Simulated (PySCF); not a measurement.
Input of a run (PBE0-D3(BJ)/def2-SVP geometry optimisation, gas phase, def2 core potentials past Kr (PySCF 2.14.0)), started from GFN2-xTB:
```
{"job": {"xc": "PBE0", "basis": "def2-SVP", "d3": "d3bj", "grid": 1, "maxiter": 30, "shake": 0.03, "kind": "geom"}, "charge": 0, "multiplicity": 1}
Ag     0.070790    -0.085330    -2.758720
P     -0.019980    -0.017360    -0.345780
C      1.195450    -1.039930     0.480030
C      0.363600     1.615450     0.480060
C     -1.535780    -0.592760     0.472480
H      1.146710    -0.938170     1.582180
H      2.279530    -0.710620     0.205920
H      1.177850    -2.056770     0.190760
H      1.222210     2.031450     0.243420
H     -0.524100     2.297890     0.214060
H      0.217380     1.485370     1.601320
H     -2.348120     0.052870     0.213100
H     -1.821080    -1.571230     0.185130
H     -1.464520    -0.507850     1.608360
H      0.007290    -0.039130    -4.328310
```

Output (energies in Eh, forces in Eh/bohr):
```
step   0  E = -608.16860611  max force = 0.146796
step   1  E = -608.19498798  max force = 0.011950
step   2  E = -608.19613943  max force = 0.003152
step   3  E = -608.19637517  max force = 0.000694
step   4  E = -608.19638758  max force = 0.000471
step   5  E = -608.19639157  max force = 0.000124
optimisation converged
```

Question: Summarise the run.

Answer: The energy falls by 73.0 kJ/mol over 6 energy and gradient evaluations, the largest force component goes from 0.1468 to 1.2e-04 Eh/bohr, and the atoms move by 0.070 Å rms after alignment. The bond that changes most is C4–H9 (ends: carbon bonded to P and 3 H; hydrogen on carbon), which lengthens by 0.117 Å. Bonds longer at the end by more than 0.005 Å: 7 of 14; shorter: 6. Among the angles that change most is H10–C4–H11, from 101.3° to 109.4°. Among the dihedrals that turn most is C5–P2–C4–H11, from 44° to 54°. The energy never rose by more than 1e-6 Eh on the way. The first step brought 95 % of the lowering.

Question: What are the final bond lengths?

Answer: Ag1–P2 2.417 Å, Ag1–H15 1.649 Å, P2–C3 1.831 Å, P2–C4 1.831 Å, P2–C5 1.831 Å, C3–H6 1.101 Å, C3–H7 1.100 Å, C3–H8 1.100 Å, C4–H9 1.100 Å, C4–H10 1.100 Å, C4–H11 1.101 Å, C5–H12 1.100 Å, C5–H13 1.100 Å, C5–H14 1.101 Å. Numbering counts from 1 in the input's order; the species is Ag(PMe3)H, `[H][Ag]<-[P](C)(C)C`.

The run used 141 basis functions and 38 SCF cycles in all.

Not checked by PBE0-D3(BJ)/def2-SVP frequencies.

Timing: the PBE0-D3(BJ)/def2-SVP geometry optimisation behind this (15 atoms in its input) took 47 s of wall time on one thread of Arm Neoverse V2, with a peak memory of 0.62 GiB. The host was shared with other jobs.
